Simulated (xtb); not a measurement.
Os (SMILES [Os]), quintet (GFN-xTB shapes and energies of metal compounds can be far from the true ones).

xtb was given this input:
```
$ xtb mol.xyz --gfn 2 --uhf 4 --json

# file mol.xyz
1

Os     0.00000000     0.00000000     0.00000000
```

Problem. What does this run give for the total energy?

Solution. 
```json
{
 "total_energy": "-2.9883 Eh"
}
```
The run ends with seven electrons spread evenly over the five 5d orbitals and one in 6s, whereas the real atom's ground state is 5d6 6s2.
